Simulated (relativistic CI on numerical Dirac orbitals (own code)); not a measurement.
Calculated at this level of theory: Dirac-Coulomb-Breit CI, orbitals from a KLI potential per configuration, model QED (radiative potential, 1s self-energy scaled to tabulated hydrogen-like ionisation energies), unscaled Slater integrals (own radial code, finite nucleus).

Configurations in the expansion (outside the closed core [Ne]): 3s, 3p, 3d, 4s, 4p, 4d, 4f, 5s, 5p, 5d, 5f, 5g, 6s, 6p, 6d, 7s, 7p. Levels of other configurations are missing.

At this charge energies of transitions that change n are usually good to better than 1 %, and those within a shell (Δn = 0) to a few per cent.

Outline of the computed level scheme of Es LXXXIX. Lowest level of each configuration: 3s 2S_1/2 at 0.0 eV; 3p 2P°_1/2 at 259.5 eV; 3d 2D_3/2 at 2097.4 eV; 4s 2S_1/2 at 6774.7 eV; 4p 2P°_1/2 at 6880.2 eV; 4d 2D_3/2 at 7623.4 eV; 4f 2F°_5/2 at 7810.7 eV; 5s 2S_1/2 at 9755.9 eV; 5p 2P°_1/2 at 9808.1 eV.

Some strong electric-dipole decays among the lowest 15 levels: 4f 2F°_7/2 → 3d 2D_5/2 (8.8e+14 s⁻¹); 4f 2F°_5/2 → 3d 2D_3/2 (8.7e+14 s⁻¹); 4d 2D_5/2 → 3p 2P°_3/2 (4.3e+14 s⁻¹); 4d 2D_3/2 → 3p 2P°_1/2 (2.9e+14 s⁻¹); 4p 2P°_1/2 → 3s 2S_1/2 (2.8e+14 s⁻¹); 4s 2S_1/2 → 3p 2P°_3/2 (2.5e+14 s⁻¹); 5p 2P°_1/2 → 3s 2S_1/2 (1.5e+14 s⁻¹); 5s 2S_1/2 → 3p 2P°_3/2 (1.1e+14 s⁻¹).

Time and hardware: the calculation behind this took 0.78 s of wall time on one thread (processor not recorded).
